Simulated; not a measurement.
## Nudged elastic band run: ClFH6OW

Input:

```yaml
crystal:
  periodic: [false, false, false]
  atoms:
    - { symbol: W, position_ang: [0.228003, -0.3138, 0.095743] }
    - { symbol: F, position_ang: [0.011091, -0.21292, 1.984815] }
    - { symbol: O, position_ang: [1.977917, -0.260565, -0.623289] }
    - { symbol: H, position_ang: [2.541757, -0.945688, -0.22063] }
    - { symbol: H, position_ang: [0.180405, 0.839558, -1.094155] }
    - { symbol: H, position_ang: [-0.874806, 0.935128, 0.188219] }
    - { symbol: H, position_ang: [-0.326837, -1.849566, -0.343708] }
    - { symbol: H, position_ang: [-0.984512, -0.398906, -1.056802] }
    - { symbol: Cl, position_ang: [1.575242, 2.410847, 1.883374] }
    - { symbol: H, position_ang: [0.810841, 1.596312, 2.534533] }
basis:
  gaussian: { orbitals: def2-SVP }
hamiltonian:
  xc: pbe0
neb:
  order_check: false
  images: 5
  f_tol: 0.03
  max_iterations: 60
  final_atoms:
    - { symbol: W, position_ang: [0.41097688, 0.4271284, -0.09463854] }
    - { symbol: F, position_ang: [1.18169839, -0.02768591, 2.25029579] }
    - { symbol: O, position_ang: [1.88857543, -0.66111342, -0.42191705] }
    - { symbol: H, position_ang: [2.04538972, -1.58269893, -0.18609685] }
    - { symbol: H, position_ang: [-1.03611101, 0.31318557, 0.74929864] }
    - { symbol: H, position_ang: [-0.8387226, -0.07059363, -1.08230852] }
    - { symbol: H, position_ang: [-0.27120447, -1.06425387, 0.16261367] }
    - { symbol: H, position_ang: [0.25395275, 1.12675476, -1.61977173] }
    - { symbol: Cl, position_ang: [0.46396176, 2.46916859, 1.09555957] }
    - { symbol: H, position_ang: [1.04058416, 0.87050844, 2.49506501] }
  initial_path:
    images:
      - { positions_ang: [[0.228003, -0.3138, 0.095743], [0.011091, -0.21292, 1.984815], [1.977917, -0.260565, -0.623289], [2.541757, -0.945688, -0.22063], [0.180405, 0.839558, -1.094155], [-0.874806, 0.935128, 0.188219], [-0.326837, -1.849566, -0.343708], [-0.984512, -0.398906, -1.056802], [1.575242, 2.410847, 1.883374], [0.810841, 1.596312, 2.534533]] }
      - { positions_ang: [[0.14596647, -0.20869538, 0.0733959], [0.03242432, -0.11411897, 2.06494261], [1.95845534, -0.1905684, -0.43271554], [2.4382836, -0.96754399, -0.16331304], [0.12872011, 1.13293835, -0.74185724], [-1.161875, 0.63931731, 0.15876907], [-0.2384125, -1.80526777, -0.19758363], [-0.68666471, -0.28679439, -1.26738764], [1.66016224, 2.21566737, 1.49950887], [0.86204112, 1.38546586, 2.35434063]] }
      - { positions_ang: [[0.06392994, -0.10359075, 0.0510488], [0.05375764, -0.01531794, 2.14507022], [1.93899369, -0.12057181, -0.24214209], [2.3348102, -0.98939999, -0.10599607], [0.07703521, 1.4263187, -0.38955948], [-1.44894399, 0.34350663, 0.12931914], [-0.149988, -1.76096954, -0.05145926], [-0.38881741, -0.17468277, -1.47797328], [1.74508249, 2.02048774, 1.11564375], [0.91324123, 1.17461972, 2.17414827]] }
      - { positions_ang: [[-0.01810659, 0.00151387, 0.0287017], [0.07509096, 0.0834831, 2.22519783], [1.91953203, -0.05057521, -0.05156863], [2.2313368, -1.01125598, -0.04867911], [0.02535032, 1.71969905, -0.03726172], [-1.73601299, 0.04769594, 0.0998692], [-0.06156349, -1.71667131, 0.09466511], [-0.09097012, -0.06257116, -1.68855892], [1.83000273, 1.82530811, 0.73177862], [0.96444135, 0.96377359, 1.9939559]] }
      - { positions_ang: [[0.12492124, 0.14338538, -0.01241171], [0.4439601, 0.04642676, 2.23356382], [1.90921316, -0.25408795, -0.1750181], [2.16935444, -1.20173696, -0.09448502], [-0.32847012, 1.25086123, 0.22492507], [-1.43691619, 0.00826609, -0.29419004], [-0.13144382, -1.49919883, 0.11731463], [0.02400417, 0.33387081, -1.66562985], [1.37465574, 2.03992827, 0.85303894], [0.98982228, 0.9326852, 2.16099227]] }
      - { positions_ang: [[0.26794906, 0.28525689, -0.05352512], [0.81282924, 0.00937043, 2.2419298], [1.8988943, -0.45760068, -0.29846758], [2.10737208, -1.39221795, -0.14029094], [-0.68229057, 0.7820234, 0.48711186], [-1.1378194, -0.03116377, -0.68824928], [-0.20132414, -1.28172635, 0.13996415], [0.13897846, 0.73031278, -1.64270079], [0.91930875, 2.25454843, 0.97429926], [1.01520322, 0.90159682, 2.32802864]] }
      - { positions_ang: [[0.41097688, 0.4271284, -0.09463854], [1.18169839, -0.02768591, 2.25029579], [1.88857543, -0.66111342, -0.42191705], [2.04538972, -1.58269893, -0.18609685], [-1.03611101, 0.31318557, 0.74929864], [-0.8387226, -0.07059363, -1.08230852], [-0.27120447, -1.06425387, 0.16261367], [0.25395275, 1.12675476, -1.61977173], [0.46396176, 2.46916859, 1.09555957], [1.04058416, 0.87050844, 2.49506501]] }
```

Run as:

```bash
$ dft run input.yaml --threads 2 --pin off --max-ram 3072MiB --backend cpu --events-out ev --progress --plain --runs-dir out
```

Output, in part (warnings, iteration lines):

```
NEB end point (image 0): max|allowed force component| = 1.423e-2 eV/Å (the criterion of neb.relax_end_points is 1.000e-2)
NEB end point (image 6): max|allowed force component| = 1.899e-2 eV/Å (the criterion of neb.relax_end_points is 1.000e-2)
NEB iter   1: max|band force component| = 1.875e1 eV/Å  barrier→ = 7.8238 eV  barrier← = 8.3269 eV  Δτ_max = 0.1904 Å  (251 SCF iters)
NEB iter   2: max|band force component| = 5.927e0 eV/Å  barrier→ = 5.7092 eV  barrier← = 6.2123 eV  Δτ_max = 0.1998 Å  (217 SCF iters)
NEB iter   3: max|band force component| = 3.095e0 eV/Å  barrier→ = 3.6638 eV  barrier← = 4.1669 eV  Δτ_max = 0.2000 Å  (200 SCF iters)
NEB iter   4: max|band force component| = 2.299e0 eV/Å  barrier→ = 2.5089 eV  barrier← = 3.0120 eV  Δτ_max = 0.1968 Å  (201 SCF iters)
NEB iter   5: max|band force component| = 1.850e0 eV/Å  barrier→ = 1.9191 eV  barrier← = 2.4223 eV  Δτ_max = 0.1011 Å  (192 SCF iters)
NEB iter   6: max|band force component| = 1.833e0 eV/Å  barrier→ = 1.5189 eV  barrier← = 2.0220 eV  Δτ_max = 0.1006 Å  (176 SCF iters)
NEB iter   7: max|band force component| = 1.993e0 eV/Å  barrier→ = 1.1340 eV  barrier← = 1.6371 eV  Δτ_max = 0.0502 Å  (179 SCF iters)
NEB iter   8: max|band force component| = 1.217e0 eV/Å  barrier→ = 0.9534 eV  barrier← = 1.4565 eV  Δτ_max = 0.0500 Å  (172 SCF iters)
NEB iter   9: max|band force component| = 6.374e-1 eV/Å  barrier→ = 0.7641 eV  barrier← = 1.2672 eV  Δτ_max = 0.1007 Å  (174 SCF iters)
NEB iter  10: max|band force component| = 6.560e-1 eV/Å  barrier→ = 0.5428 eV  barrier← = 1.0460 eV  Δτ_max = 0.1001 Å  (173 SCF iters)
NEB iter  11: max|band force component| = 5.846e-1 eV/Å  barrier→ = 0.3999 eV  barrier← = 0.9030 eV  Δτ_max = 0.1011 Å  (173 SCF iters)
NEB iter  12: max|band force component| = 5.787e-1 eV/Å  barrier→ = 0.3434 eV  barrier← = 0.8465 eV  Δτ_max = 0.1978 Å  (174 SCF iters)
NEB iter  13: max|band force component| = 6.922e-1 eV/Å  barrier→ = 0.3423 eV  barrier← = 0.8455 eV  Δτ_max = 0.1000 Å  (180 SCF iters)
NEB iter  14: max|band force component| = 6.216e-1 eV/Å  barrier→ = 0.3386 eV  barrier← = 0.8417 eV  Δτ_max = 0.1028 Å  (175 SCF iters)
NEB iter  15: max|band force component| = 4.431e-1 eV/Å  barrier→ = 0.3230 eV  barrier← = 0.8261 eV  CI = image 1  Δτ_max = 0.1020 Å  (175 SCF iters)
NEB iter  16: max|band force component| = 6.469e-1 eV/Å  barrier→ = 0.3617 eV  barrier← = 0.8648 eV  CI = image 1  Δτ_max = 0.0504 Å  (174 SCF iters)
NEB iter  17: max|band force component| = 3.925e-1 eV/Å  barrier→ = 0.3689 eV  barrier← = 0.8720 eV  CI = image 1  Δτ_max = 0.0501 Å  (172 SCF iters)
NEB iter  18: max|band force component| = 3.509e-1 eV/Å  barrier→ = 0.3714 eV  barrier← = 0.8745 eV  CI = image 1  Δτ_max = 0.1014 Å  (175 SCF iters)
NEB iter  19: max|band force component| = 3.198e-1 eV/Å  barrier→ = 0.3640 eV  barrier← = 0.8671 eV  CI = image 1  Δτ_max = 0.1010 Å  (173 SCF iters)
NEB iter  20: max|band force component| = 3.356e-1 eV/Å  barrier→ = 0.3489 eV  barrier← = 0.8520 eV  CI = image 1  Δτ_max = 0.0503 Å  (174 SCF iters)
NEB iter  21: max|band force component| = 3.426e-1 eV/Å  barrier→ = 0.3408 eV  barrier← = 0.8439 eV  CI = image 1  Δτ_max = 0.0500 Å  (174 SCF iters)
NEB iter  22: max|band force component| = 3.914e-1 eV/Å  barrier→ = 0.3390 eV  barrier← = 0.8422 eV  CI = image 1  Δτ_max = 0.0501 Å  (176 SCF iters)
NEB iter  23: max|band force component| = 4.000e-1 eV/Å  barrier→ = 0.3814 eV  barrier← = 0.8845 eV  CI = image 1  Δτ_max = 0.0501 Å  (176 SCF iters)
NEB iter  24: max|band force component| = 4.146e-1 eV/Å  barrier→ = 0.3912 eV  barrier← = 0.8944 eV  CI = image 1  Δτ_max = 0.0997 Å  (169 SCF iters)
NEB iter  25: max|band force component| = 4.241e-1 eV/Å  barrier→ = 0.3894 eV  barrier← = 0.8925 eV  CI = image 1  Δτ_max = 0.1973 Å  (166 SCF iters)
NEB iter  26: max|band force component| = 4.115e-1 eV/Å  barrier→ = 0.3308 eV  barrier← = 0.8339 eV  CI = image 1  Δτ_max = 0.1951 Å  (171 SCF iters)
NEB iter  27: max|band force component| = 3.653e-1 eV/Å  barrier→ = 0.2530 eV  barrier← = 0.7561 eV  CI = image 1  Δτ_max = 0.1939 Å  (170 SCF iters)
NEB iter  28: max|band force component| = 3.677e-1 eV/Å  barrier→ = 0.2077 eV  barrier← = 0.7108 eV  CI = image 1  Δτ_max = 0.1002 Å  (169 SCF iters)
NEB iter  29: max|band force component| = 2.907e-1 eV/Å  barrier→ = 0.1938 eV  barrier← = 0.6969 eV  CI = image 1  Δτ_max = 0.1008 Å  (169 SCF iters)
NEB iter  30: max|band force component| = 4.337e-1 eV/Å  barrier→ = 0.1808 eV  barrier← = 0.6840 eV  CI = image 1  Δτ_max = 0.0503 Å  (170 SCF iters)
NEB iter  31: max|band force component| = 3.033e-1 eV/Å  barrier→ = 0.1731 eV  barrier← = 0.6762 eV  CI = image 1  Δτ_max = 0.0502 Å  (170 SCF iters)
NEB iter  32: max|band force component| = 3.599e-1 eV/Å  barrier→ = 0.1625 eV  barrier← = 0.6657 eV  CI = image 1  Δτ_max = 0.0502 Å  (174 SCF iters)
NEB iter  33: max|band force component| = 4.201e-1 eV/Å  barrier→ = 0.1500 eV  barrier← = 0.6531 eV  CI = image 1  Δτ_max = 0.1002 Å  (173 SCF iters)
NEB iter  34: max|band force component| = 4.651e-1 eV/Å  barrier→ = 0.1334 eV  barrier← = 0.6366 eV  CI = image 1  Δτ_max = 0.1996 Å  (166 SCF iters)
NEB iter  35: max|band force component| = 4.293e-1 eV/Å  barrier→ = 0.0949 eV  barrier← = 0.5980 eV  CI = image 1  Δτ_max = 0.1984 Å  (169 SCF iters)
NEB iter  36: max|band force component| = 4.920e-1 eV/Å  barrier→ = 0.0964 eV  barrier← = 0.5995 eV  CI = image 1  Δτ_max = 0.1001 Å  (177 SCF iters)
NEB iter  37: max|band force component| = 4.009e-1 eV/Å  barrier→ = 0.0729 eV  barrier← = 0.5760 eV  CI = image 1  Δτ_max = 0.1001 Å  (172 SCF iters)
NEB iter  38: max|band force component| = 3.595e-1 eV/Å  barrier→ = 0.0565 eV  barrier← = 0.5596 eV  CI = image 1  Δτ_max = 0.1001 Å  (172 SCF iters)
NEB iter  39: max|band force component| = 3.925e-1 eV/Å  barrier→ = 0.0500 eV  barrier← = 0.5531 eV  CI = image 1  Δτ_max = 0.0999 Å  (172 SCF iters)
NEB iter  40: max|band force component| = 3.635e-1 eV/Å  barrier→ = 0.0442 eV  barrier← = 0.5473 eV  CI = image 1  Δτ_max = 0.0999 Å  (172 SCF iters)
NEB iter  41: max|band force component| = 3.206e-1 eV/Å  barrier→ = 0.0183 eV  barrier← = 0.5214 eV  CI = image 1  Δτ_max = 0.1000 Å  (172 SCF iters)
NEB iter  42: max|band force component| = 2.747e-1 eV/Å  barrier→ = 0.0191 eV  barrier← = 0.5223 eV  CI = image 1  Δτ_max = 0.1018 Å  (170 SCF iters)
NEB iter  43: max|band force component| = 2.800e-1 eV/Å  barrier→ = 0.0273 eV  barrier← = 0.5304 eV  CI = image 1  Δτ_max = 0.0507 Å  (171 SCF iters)
NEB iter  44: max|band force component| = 2.921e-1 eV/Å  barrier→ = 0.0293 eV  barrier← = 0.5324 eV  CI = image 1  Δτ_max = 0.0503 Å  (168 SCF iters)
NEB iter  45: max|band force component| = 2.905e-1 eV/Å  barrier→ = 0.0316 eV  barrier← = 0.5347 eV  CI = image 1  Δτ_max = 0.0502 Å  (173 SCF iters)
NEB iter  46: max|band force component| = 2.768e-1 eV/Å  barrier→ = 0.0320 eV  barrier← = 0.5351 eV  CI = image 1  Δτ_max = 0.0501 Å  (171 SCF iters)
NEB iter  47: max|band force component| = 2.662e-1 eV/Å  barrier→ = 0.0303 eV  barrier← = 0.5334 eV  CI = image 1  Δτ_max = 0.0500 Å  (174 SCF iters)
NEB iter  48: max|band force component| = 2.556e-1 eV/Å  barrier→ = 0.0297 eV  barrier← = 0.5328 eV  CI = image 1  Δτ_max = 0.0501 Å  (172 SCF iters)
NEB iter  49: max|band force component| = 2.791e-1 eV/Å  barrier→ = 0.0305 eV  barrier← = 0.5336 eV  CI = image 1  Δτ_max = 0.0501 Å  (171 SCF iters)
NEB iter  50: max|band force component| = 2.963e-1 eV/Å  barrier→ = 0.0320 eV  barrier← = 0.5351 eV  CI = image 1  Δτ_max = 0.0502 Å  (171 SCF iters)
NEB iter  51: max|band force component| = 3.071e-1 eV/Å  barrier→ = 0.0311 eV  barrier← = 0.5342 eV  CI = image 1  Δτ_max = 0.0503 Å  (170 SCF iters)
NEB iter  52: max|band force component| = 3.015e-1 eV/Å  barrier→ = 0.0303 eV  barrier← = 0.5334 eV  CI = image 1  Δτ_max = 0.0503 Å  (175 SCF iters)
NEB iter  53: max|band force component| = 2.922e-1 eV/Å  barrier→ = 0.0295 eV  barrier← = 0.5326 eV  CI = image 1  Δτ_max = 0.1009 Å  (175 SCF iters)
NEB iter  54: max|band force component| = 2.315e-1 eV/Å  barrier→ = 0.0291 eV  barrier← = 0.5323 eV  CI = image 1  Δτ_max = 0.1998 Å  (171 SCF iters)
NEB iter  55: max|band force component| = 2.182e-1 eV/Å  barrier→ = 0.0290 eV  barrier← = 0.5321 eV  CI = image 1  Δτ_max = 0.1967 Å  (173 SCF iters)
NEB iter  56: max|band force component| = 2.516e-1 eV/Å  barrier→ = 0.0291 eV  barrier← = 0.5322 eV  CI = image 1  Δτ_max = 0.0999 Å  (172 SCF iters)
NEB iter  57: max|band force component| = 1.862e-1 eV/Å  barrier→ = 0.0291 eV  barrier← = 0.5322 eV  CI = image 1  Δτ_max = 0.1001 Å  (166 SCF iters)
NEB iter  58: max|band force component| = 1.372e-1 eV/Å  barrier→ = 0.0290 eV  barrier← = 0.5322 eV  CI = image 1  Δτ_max = 0.1003 Å  (163 SCF iters)
NEB iter  59: max|band force component| = 1.494e-1 eV/Å  barrier→ = 0.0290 eV  barrier← = 0.5321 eV  CI = image 1  Δτ_max = 0.0501 Å  (167 SCF iters)
NEB iter  60: max|band force component| = 1.207e-1 eV/Å  barrier→ = 0.0290 eV  barrier← = 0.5321 eV  CI = image 1  Δτ_max = 0.0502 Å  (165 SCF iters)
Error: NEB band did not converge after 60 iterations: max|band force component| = 1.21e-1 eV/Å (threshold 3.0e-2); raise `neb.max_iterations` in a new run, which can start from the last band evaluated (`neb.initial_path`, with `crystal.atoms` and `neb.final_atoms` set to its first and last images), …
```

It did not converge within its limit. The band didn't meet its force threshold, so its energies are provisional: the largest band force was still 0.12 eV/Å, and over the last iterations the top stayed at 0.03 eV. Neighbouring images lie up to 2.6 Å apart, so the band is torn or far too coarse. The orbitals stay closed-shell, which can raise the energy where a bond breaks towards radicals; this wasn't checked here.

Final band (atoms are numbered from 1 in the order of the input):

| image | path coordinate (Å) | energy (eV) | Cl9–H10 (Å) | F2–H10 (Å) |
| --- | --- | --- | --- | --- |
| 0 | 0.00 | 0.000 | 1.29 | 2.05 |
| 1 | 2.57 | 0.029 | 1.30 | 1.99 |
| 2 | 5.04 | -0.321 | 1.29 | 1.95 |
| 3 | 7.51 | -0.331 | 1.87 | 0.99 |
| 4 | 9.99 | -0.364 | 2.06 | 0.95 |
| 5 | 12.47 | -0.454 | 1.94 | 0.97 |
| 6 | 14.95 | -0.503 | 2.20 | 0.94 |

Run time: 17 min on 2 threads of Arm Neoverse V2, on a shared host, peak memory 0.26 GiB.
